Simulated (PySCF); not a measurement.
The multiplicity was assumed; other spin states weren't computed.

B3LYP has the VWN-RPA correlation part, as in Gaussian. Delta-SCF ions had no search for a lower state. Excitations are Tamm–Dancoff values on a coarser integration grid. The basis has no diffuse functions, so Rydberg states are missing or too high.

**Zn2O2 cluster started as a rhombus (charge 0, multiplicity 1)**

Computed with B3LYP-D3(BJ)/def2-SVP // PBE0-D3(BJ)/def2-SVP run with PySCF.

```json
{
  "HOMO": "-5.81 eV",
  "dipole_moment": "0.00 D",
  "LUMO": "-3.36 eV",
  "HOMO–LUMO gap": "2.45 eV",
  "S1 excitation (TDA)": "1.33 eV",
  "S1 oscillator strength": "0.000",
  "T1 excitation (TDA)": "0.95 eV",
  "S1–T1 gap (TDA)": "0.38 eV",
  "vertical ionisation energy (Delta-SCF)": "8.24 eV",
  "total_energy": "-3708.6241 Ha",
  "cost": "very roughly 100 core-seconds"
}
```

Bond lengths (Å): Zn1–O2 1.875, Zn1–Zn3 2.318, Zn1–O4 1.875, O2–Zn3 1.875, Zn3–O4 1.875. Angles (°): O2–Zn1–Zn3 51.8, O2–Zn1–O4 103.6, Zn3–Zn1–O4 51.8, Zn1–O2–Zn3 76.4, Zn1–Zn3–O2 51.8, Zn1–Zn3–O4 51.8, O2–Zn3–O4 103.6, Zn1–O4–Zn3 76.4.
